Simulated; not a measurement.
The curium ion Cm+, configuration [Rn] 5f7 7s2 (the NIST ground configuration). All-electron calculation, non-relativistic Kohn-Sham, exchange-only B88, spin-polarised, spherical densities, point nucleus; open shells are filled with parallel spins first (spin-orbit coupling, left out, can overturn this in heavy ions); relativity is left out, which matters for an element this heavy. Program: a radial shooting solver on a logarithmic mesh with Libxc functionals.

Radial electron density D(r) = 4 pi r^2 rho(r):

```
   r/bohr * D(r) (the largest magnitude, 180, reaches the edge; | marks zero)
 0.002233 |       *
 0.002621 |         *
 0.003076 |            *
 0.003609 |               *
 0.004235 |                   *
  0.00497 |                      *
 0.005833 |                          *
 0.006845 |                              *
 0.008032 |                                  *
 0.009426 |                                    *
  0.01106 |                                     *
  0.01298 |                                     *
  0.01523 |                                    *
  0.01788 |                                   *
  0.02098 |                                   *
  0.02482 |                                    *
  0.02912 |                                        *
  0.03417 |                                              *
   0.0401 |                                                   *
  0.04706 |                                                      *
  0.05523 |                                                     *
  0.06481 |                                                 *
  0.07606 |                                               *
  0.08925 |                                               *
   0.1047 |                                                   *
   0.1229 |                                                     *
   0.1442 |                                                 *
   0.1693 |                                         *
   0.1986 |                                    *
   0.2331 |                                    *
   0.2735 |                                        *
   0.3236 |                                     *
   0.3797 |                           *
   0.4456 |                 *
   0.5229 |             *
   0.6137 |             *
   0.7202 |            *
   0.8451 |          *
   0.9918 |      *
    1.164 |    *
    1.366 |   *
    1.603 |  *
    1.881 | *
    2.207 |*
     2.59 |*
     3.04 *
    3.567 *
     4.22 *
    4.952 *
    5.811 *
    6.819 *
    8.002 *
    9.391 *
    11.02 *
```

D(r) has 5 maxima, at r = 0.0119, 0.0486, 0.121, 0.282, 0.649 bohr, and minima at 0.0200, 0.0798, 0.210, 0.562 bohr, inside which lie 1.90, 11.42, 31.14, 62.35 electrons.

Run time: the run behind this took 0.44 s of wall time on one thread (processor not recorded).
